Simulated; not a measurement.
Bk XXX, 68 electrons, occupied as [Xe] 4f14.

Calculated with a radial shooting solver on a logarithmic mesh with Libxc functionals: non-relativistic Kohn-Sham, TPSS, spin-polarised, spherical densities, point nucleus; meta-GGA in the generalised Kohn-Sham scheme; relativity is left out, which matters for an element this heavy.

Energy parts (eV):
| part | energy |
|---|---|
| total | -782517.15 |
| kinetic | 782402.08 |
| electron-nucleus | -1800102.74 |
| Hartree | 247196.33 |
| exchange-correlation | -12012.83 |

Orbitals (lengths in bohr, moments of r in powers of bohr; <r^-3> diverges for s and p1/2):
| orbital | occ. | eigenvalue (eV) | <r^-3> |
|---|---|---|---|
| 1s | 2 | -113003.3 | - |
| 2s | 2 | -20477.39 | - |
| 2p | 6 | -19869.78 | 33190 |
| 3s | 2 | -5838.461 | - |
| 3p | 6 | -5539.197 | 7623 |
| 3d | 10 | -4983.250 | 1396 |
| 4s | 2 | -2077.393 | - |
| 4p | 6 | -1935.936 | 2057 |
| 4d | 10 | -1672.755 | 350.6 |
| 4f | 14 | -1307.902 | 94.32 |
| 5s | 2 | -984.8727 | - |
| 5p | 6 | -922.9524 | 648.0 |

The highest occupied level is 5p at -922.95 eV. Virial ratio -V/T = 2.00015. The density falls to 0.001 e/bohr^3 at r = 1.48 bohr. For comparison, the ionisation energy in NIST's Atomic Spectra Database is 960 eV (theoretical). In exact Kohn-Sham theory the highest level is minus the ionisation energy, but local and semilocal functionals leave it too shallow, through self-interaction and a potential that decays too fast; potentials with the right tail come closer. The electron density at the nucleus is 6.603e+05 e/bohr^3. Summed over all electrons, <r^2> = 8.010 bohr^2, which gives a Langevin (diamagnetic) susceptibility term of -6.34 x 10^-6 cm^3/mol.

The run behind this took 0.19 s (wall time) on one thread (processor not recorded).
